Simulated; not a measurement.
CHFOSe, SMILES `OC(F)=[Se]`. The species carries charge 0 and has multiplicity 1. All single points use the PBE0-D4/def2-TZVP geometry. It is one conformer, not always the lowest.

```xyz
5

O    -0.706    0.771    0.096
C     0.200   -0.164    0.245
F     0.510   -0.238    1.512
Se    0.920   -1.183   -1.007
H    -0.924    0.813   -0.846
```

What is the dipole moment at r2SCAN/def2-TZVPP? (An estimate is asked.)

Computed: 2.11 D, with components (-1.44, 1.41, -0.62) D in this frame, pointing from negative to positive charge.

And with PBE, B3LYP, ωB97M-V? (Estimate.)

Computed: PBE 2.00 D, B3LYP 2.02 D, ωB97M-V 2.07 D.

Give the Mulliken charges with r2SCAN, PBE, ωB97M-V in def2-TZVPP. (Best estimate.)

The program gave:
| atom | r2SCAN | PBE | ωB97M-V |
| --- | --- | --- | --- |
| O1 | -0.21 | -0.15 | -0.18 |
| C2 | 0.29 | 0.21 | 0.24 |
| F3 | -0.12 | -0.08 | -0.12 |
| Se4 | -0.22 | -0.22 | -0.18 |
| H5 | 0.25 | 0.23 | 0.23 |

B3LYP here is the variant with VWN-RPA as its local correlation; programs differ in this.

Wall-clock times of runs on this molecule (5 atoms): PBE0-D4/def2-TZVPP single point, 2.5 s; B97M-V/def2-TZVPP single point, 7 s; PBE0-D4/def2-TZVP relaxation, 24 s; PBE0-D4/def2-TZVP vibrational analysis, 70 s. They ran on 2 threads of Arm Neoverse V1. The hosts were shared with other jobs. The program was a development build.
